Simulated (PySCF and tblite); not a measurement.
C₇H₈FN, numbered as in [NH2:1][CH2:2][c:3]1[cH:4][cH:5][cH:6][c:7]([F:8])[cH:9]1.

Search: ETKDG and KDG, MMFF94s, GFN2-xTB, 90 starts; geometries at PBE0-D3(BJ)/def2-SVP. Weights use PBE0-D3(BJ)/def2-SVPD (IEF-PCM, chloroform) energies plus GFN2-xTB zero-point and thermal terms (modes under about 100 cm⁻¹ blended into free rotors). Symmetry numbers and mirror images are counted. Conformers within 3 kcal/mol (GFN2-xTB free energy) were kept, 8 at most. GIAO shieldings: wB97X-D/pcSseg-1 (IEF-PCM, chloroform). Shifts are against TMS (¹H), TMS (¹³C), CFCl3 (¹⁹F), NH3 (¹⁵N) at the same level. Run with PySCF (density fitting) and tblite.

Torsions listed: H1–N1–C2–C3, N1–C2–C3–C4. Of a mirror pair one member is shown.

```json
{"conformer": "1", "shape": "-171°, -156°", "symmetry": "C1 (pair)", "E(GFN2) kcal/mol": "1.14", "E(DFT) kcal/mol": "0.00"}
{"conformer": "2", "shape": "-69°, -28°", "symmetry": "C1 (pair)", "E(GFN2) kcal/mol": "1.11", "E(DFT) kcal/mol": "0.23"}
{"conformer": "3", "shape": "-58°, -88°", "symmetry": "C1 (pair)", "E(GFN2) kcal/mol": "0.00", "E(DFT) kcal/mol": "0.11"}
```

How much do the weights at 298.15 K and the averaged shift of H4 depend on how the conformers are weighted?


```
                                                              weighting  1 (%)  2 (%)  3 (%)  δ (ppm)  rms dipole (D)
DFT energy with thermal terms, symmetry and mirror images (full scheme)     44     29     28     7.51            2.82
                             DFT energy with symmetry and mirror images     40     27     33     7.50            2.74
                                                        bare DFT energy     40     27     33     7.50            2.74
                        GFN2-xTB energy with symmetry and mirror images     11     12     77     7.39            2.05
                                                   GFN2-xTB free energy     14     14     72     7.41            2.13
                                                leading conformer alone    100      0      0     7.20            3.53
                                                          equal weights     33     33     33     7.56            2.67
                         full scheme, search stopped after three starts      0     51     49     7.75            2.11
```

The largest departure from the full scheme, 0.31 ppm, comes with: leading conformer alone.


¹⁵N shifts are against a computed isolated NH3 molecule, about 20 ppm from the liquid.

Time and hardware: the run behind this (17 atoms in its input) took 5.6 min (wall time) on one thread of Arm Neoverse V1. The host was shared with other jobs, which can slow a run.
